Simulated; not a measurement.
The numbers below are computed, except where a source is named.
The manganese ion Mn2+, configuration [Ar] 3d4.5 4d0.5 (fractional occupations, a model configuration).

Code: a radial shooting solver on a logarithmic mesh with Libxc functionals. Model: scalar-relativistic Kohn-Sham, BLYP, spin-polarised, spherical densities, point nucleus; open shells are filled with parallel spins first.

Energy parts (eV):
total: -31498.871
kinetic: 31849.822
electron-nucleus: -74674.494
Hartree: 12737.081
exchange-correlation: -1411.280

Orbitals (lengths in bohr, moments of r in powers of bohr):
orbital,occ.,eigenvalue (eV),<r^2>
1s up,1,-6454.462,0.004988
1s down,1,-6454.472,0.004988
2s up,1,-767.4375,0.09244
2s down,1,-765.4099,0.09209
2p up,3,-653.6799,0.07528
2p down,3,-652.1286,0.07491
3s up,1,-110.3096,0.8282
3s down,1,-105.3522,0.8376
3p up,3,-78.9625,0.9430
3p down,3,-74.1495,0.9629
3d up,4.5,-30.3793,1.495
3d down,0,-26.1010,1.707
4s up,0,-22.2988,6.972
4p up,0,-16.2774,9.809
4d up,0.5,-8.9018,21.67

The highest occupied level is 4d up at -8.902 eV. The configuration is held as typed, so some empty levels lie below it. The density falls to 0.001 e/bohr^3 at r = 3.54 bohr. Spin moment in Bohr magnetons: 5. Summed over all electrons, <r^2> = 25.59 bohr^2, which gives a Langevin (diamagnetic) susceptibility term of -20.3 x 10^-6 cm^3/mol.

The calculation behind this took 0.22 s (wall time) on one thread (processor not recorded).
